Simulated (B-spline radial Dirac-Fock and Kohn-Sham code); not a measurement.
Level of theory: relativistic Hartree-Fock (Dirac-Fock) wave functions, averaged over the configuration; a radial atomic solver.

Question: This computed X-ray form factor belongs to an atom or ion in its tabulated ground configuration. Which?

```
sin θ/λ (Å⁻¹)      f₀
         0.25  26.845
         0.35  26.698
         0.45  26.504
          0.6  26.126
          0.9  25.088
          1.1  24.212
            2  19.163
          3.5  11.105
            4   9.284
```

Answer: Es⁷²⁺, with 27 electrons in [Ar] 3d9. f₀ tends to the number of electrons as s goes to zero, which the first rows give only roughly, and the rate of fall reflects the nuclear charge, 99.

Question: This computed X-ray form factor belongs to an atom or ion in its tabulated ground configuration. Which?

```tsv
sin θ/λ (Å⁻¹)	f₀
0.05	18.991
0.1	18.962
0.45	18.258
0.6	17.711
0.8	16.801
1	15.739
1.2	14.586
4	5.382
5	4.380
```

Answer: Ho⁴⁸⁺, with 19 electrons in [Ar] 3d1. f₀ tends to the number of electrons as s goes to zero, which the first rows give only roughly, and the rate of fall reflects the nuclear charge, 67.

Question: This computed X-ray form factor belongs to an atom or ion in its tabulated ground configuration. Which?

```csv
sin θ/λ (Å⁻¹),f₀
0.05,29.978
0.35,28.949
0.4,28.641
0.7,26.180
0.8,25.192
1.6,16.896
2,13.461
2.5,10.154
5,4.527
```

Answer: Hf⁴²⁺, with 30 electrons in [Ar] 3d10 4s2. f₀ tends to the number of electrons as s goes to zero, which the first rows give only roughly, and the rate of fall reflects the nuclear charge, 72.

Question: This computed X-ray form factor belongs to an atom or ion in its tabulated ground configuration. Which?

```tsv
sin θ/λ (Å⁻¹)	f₀
0.1	99.959
0.2	92.329
0.4	74.087
0.6	59.845
1	42.777
1.4	33.195
1.6	29.565
5	8.889
6	6.879
```

Answer: Hs⁵⁺, with 103 electrons in [Rn] 5f14 6d3. f₀ tends to the number of electrons as s goes to zero, which the first rows give only roughly, and the rate of fall reflects the nuclear charge, 108.

Question: This computed X-ray form factor belongs to an atom or ion in its tabulated ground configuration. Which?

| sin θ/λ (Å⁻¹) | f₀ |
| --- | --- |
| 0.05 | 40.969 |
| 0.15 | 40.722 |
| 0.2 | 40.508 |
| 0.25 | 40.236 |
| 0.5 | 38.083 |
| 0.8 | 34.201 |
| 0.9 | 32.729 |
| 1.8 | 20.654 |
| 4 | 9.333 |

Answer: Am⁵⁴⁺, with 41 electrons in [Kr] 4d5. f₀ tends to the number of electrons as s goes to zero, which the first rows give only roughly, and the rate of fall reflects the nuclear charge, 95.
